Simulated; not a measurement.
# Nudged elastic band run: BClFH3O

The input (input.yaml):

```yaml
crystal:
  periodic: [false, false, false]
  atoms:
    - { symbol: B, position_ang: [-0.111165, -0.629812, -0.061036] }
    - { symbol: O, position_ang: [-0.451473, 0.180822, 0.958456] }
    - { symbol: H, position_ang: [-1.152119, -0.153572, 1.498927] }
    - { symbol: F, position_ang: [0.86532, -0.219158, -0.854653] }
    - { symbol: H, position_ang: [-0.644361, -1.67824, -0.272524] }
    - { symbol: Cl, position_ang: [0.552809, 3.256779, 2.120892] }
    - { symbol: H, position_ang: [0.29379, 2.127882, 1.569438] }
basis:
  gaussian: { orbitals: cc-pVDZ }
hamiltonian:
  xc: hf
neb:
  order_check: false
  images: 7
  f_tol: 0.03
  max_iterations: 60
  initial_path: linear
  final_atoms:
    - { symbol: B, position_ang: [-0.08256793, 0.40665363, -0.06627203] }
    - { symbol: O, position_ang: [-0.28612732, -0.03663359, 1.6622466] }
    - { symbol: H, position_ang: [-0.71753837, 0.65274682, 2.1554675] }
    - { symbol: F, position_ang: [1.24563255, 0.1664893, -0.17315037] }
    - { symbol: H, position_ang: [-0.84580581, -0.32678378, -0.60831488] }
    - { symbol: Cl, position_ang: [-0.53791849, 2.181588, -0.05451792] }
    - { symbol: H, position_ang: [0.57712637, -0.15935938, 2.04404111] }
```

Command:

```bash
$ dft run input.yaml --threads 1 --pin off --max-ram 2048MiB --backend cpu --events-out ev --progress --plain --runs-dir out
```

Output, in part (warnings, iteration lines, the closing report on the highest movable image, with atoms numbered from 0):

```
NEB end point (image 0): max|allowed force component| = 1.900e-2 eV/Å (the criterion of neb.relax_end_points is 1.000e-2)
NEB end point (image 8): max|allowed force component| = 2.396e-2 eV/Å (the criterion of neb.relax_end_points is 1.000e-2)
NEB iter   1: max|band force component| = 1.454e1 eV/Å  barrier→ = 4.9610 eV  barrier← = 4.4669 eV  Δτ_max = 0.2000 Å  (315 SCF iters)
NEB iter   2: max|band force component| = 3.917e0 eV/Å  barrier→ = 2.5657 eV  barrier← = 2.0715 eV  Δτ_max = 0.2000 Å  (262 SCF iters)
NEB iter   3: max|band force component| = 4.276e0 eV/Å  barrier→ = 2.0797 eV  barrier← = 1.5855 eV  Δτ_max = 0.1013 Å  (263 SCF iters)
NEB iter   4: max|band force component| = 1.606e0 eV/Å  barrier→ = 1.8790 eV  barrier← = 1.3848 eV  Δτ_max = 0.1995 Å  (231 SCF iters)
NEB iter   5: max|band force component| = 2.641e0 eV/Å  barrier→ = 1.6880 eV  barrier← = 1.1938 eV  Δτ_max = 0.1005 Å  (232 SCF iters)
NEB iter   6: max|band force component| = 1.851e0 eV/Å  barrier→ = 1.5184 eV  barrier← = 1.0242 eV  Δτ_max = 0.1011 Å  (235 SCF iters)
NEB iter   7: max|band force component| = 1.314e0 eV/Å  barrier→ = 1.4208 eV  barrier← = 0.9266 eV  Δτ_max = 0.1025 Å  (234 SCF iters)
NEB iter   8: max|band force component| = 1.454e0 eV/Å  barrier→ = 1.3067 eV  barrier← = 0.8125 eV  Δτ_max = 0.0501 Å  (231 SCF iters)
NEB iter   9: max|band force component| = 6.501e-1 eV/Å  barrier→ = 1.2551 eV  barrier← = 0.7609 eV  Δτ_max = 0.1032 Å  (237 SCF iters)
NEB iter  10: max|band force component| = 1.921e0 eV/Å  barrier→ = 1.1688 eV  barrier← = 0.6746 eV  Δτ_max = 0.0502 Å  (234 SCF iters)
NEB iter  11: max|band force component| = 1.234e0 eV/Å  barrier→ = 1.1185 eV  barrier← = 0.6243 eV  CI = image 5  Δτ_max = 0.1005 Å  (238 SCF iters)
NEB iter  12: max|band force component| = 1.592e0 eV/Å  barrier→ = 1.4046 eV  barrier← = 0.9104 eV  CI = image 5  Δτ_max = 0.1941 Å  (236 SCF iters)
NEB iter  13: max|band force component| = 1.011e0 eV/Å  barrier→ = 1.6818 eV  barrier← = 1.1876 eV  CI = image 5  Δτ_max = 0.0942 Å  (246 SCF iters)
NEB iter  14: max|band force component| = 5.994e-1 eV/Å  barrier→ = 1.6500 eV  barrier← = 1.1558 eV  CI = image 5  Δτ_max = 0.0978 Å  (244 SCF iters)
NEB iter  15: max|band force component| = 1.136e0 eV/Å  barrier→ = 1.6317 eV  barrier← = 1.1375 eV  CI = image 5  Δτ_max = 0.0479 Å  (239 SCF iters)
NEB iter  16: max|band force component| = 8.015e-1 eV/Å  barrier→ = 1.6022 eV  barrier← = 1.1080 eV  CI = image 5  Δτ_max = 0.0479 Å  (244 SCF iters)
NEB iter  17: max|band force component| = 4.558e-1 eV/Å  barrier→ = 1.5880 eV  barrier← = 1.0939 eV  CI = image 5  Δτ_max = 0.0479 Å  (245 SCF iters)
NEB iter  18: max|band force component| = 4.768e-1 eV/Å  barrier→ = 1.5814 eV  barrier← = 1.0872 eV  CI = image 5  Δτ_max = 0.0239 Å  (243 SCF iters)
NEB iter  19: max|band force component| = 1.401e-1 eV/Å  barrier→ = 1.5799 eV  barrier← = 1.0857 eV  CI = image 5  Δτ_max = 0.0367 Å  (249 SCF iters)
NEB iter  20: max|band force component| = 8.231e-2 eV/Å  barrier→ = 1.5788 eV  barrier← = 1.0846 eV  CI = image 5  Δτ_max = 0.0219 Å  (250 SCF iters)
NEB iter  21: max|band force component| = 5.122e-2 eV/Å  barrier→ = 1.5788 eV  barrier← = 1.0846 eV  CI = image 5  Δτ_max = 0.0077 Å  (249 SCF iters)
NEB iter  22: max|band force component| = 1.258e-2 eV/Å  barrier→ = 1.5787 eV  barrier← = 1.0846 eV  CI = image 5  Δτ_max = 0.0000 Å  (650 SCF iters)
Total energy: -17967.91544236 eV, -660.3087134162 hartree
Atom 0 at    -0.085109     0.144529     0.019601 Å, force     0.000930    -0.003380    -0.001628 eV/Å
Atom 1 at     0.215742    -0.155490     1.436155 Å, force     0.003618     0.001810     0.002128 eV/Å
Atom 2 at    -0.502696    -0.583348     1.891113 Å, force    -0.001933    -0.000086    -0.002614 eV/Å
Atom 3 at     0.986292     0.227811    -0.724645 Å, force    -0.001561    -0.000111    -0.000233 eV/Å
Atom 4 at    -1.171413    -0.070482    -0.396044 Å, force    -0.000397     0.000249     0.000097 eV/Å
Atom 5 at    -0.262733     2.397509     1.046550 Å, force     0.000414     0.000481     0.001108 eV/Å
Atom 6 at     0.172718     0.924173     1.686770 Å, force    -0.001071     0.001037     0.001143 eV/Å
Dipole moment:    -0.290538    -1.073666     0.346790 e Å
```

The forces met the threshold. Neighbouring images differ by up to 1.2 eV, so the band resolves the path poorly. Another band between the same ends (7 images) ends at a top of the same energy, where a vibrational analysis finds 1 clearly imaginary mode. The orbitals stay closed-shell, which can raise the energy where a bond breaks towards radicals; this wasn't checked here.

Final band (atoms are numbered from 1 in the order of the input):

```tsv
image	path coordinate (Å)	energy (eV)	Cl6–H7 (Å)	B1–Cl6 (Å)	O2–H7 (Å)
0	0.00	0.00	1.28	4.51	2.17
1	0.71	0.01	1.28	4.34	2.18
2	1.41	0.04	1.28	4.02	2.25
3	2.12	0.09	1.28	3.56	2.27
4	2.83	0.34	1.29	2.97	1.88
5	3.53	1.58	1.66	2.48	1.11
6	4.40	0.59	2.41	1.87	0.95
7	5.26	0.51	2.94	1.84	0.95
8	6.13	0.49	3.34	1.83	0.95
```

Run time: 3.2 min on 1 thread of Arm Neoverse V1, on a shared host, peak memory 0.15 GiB.
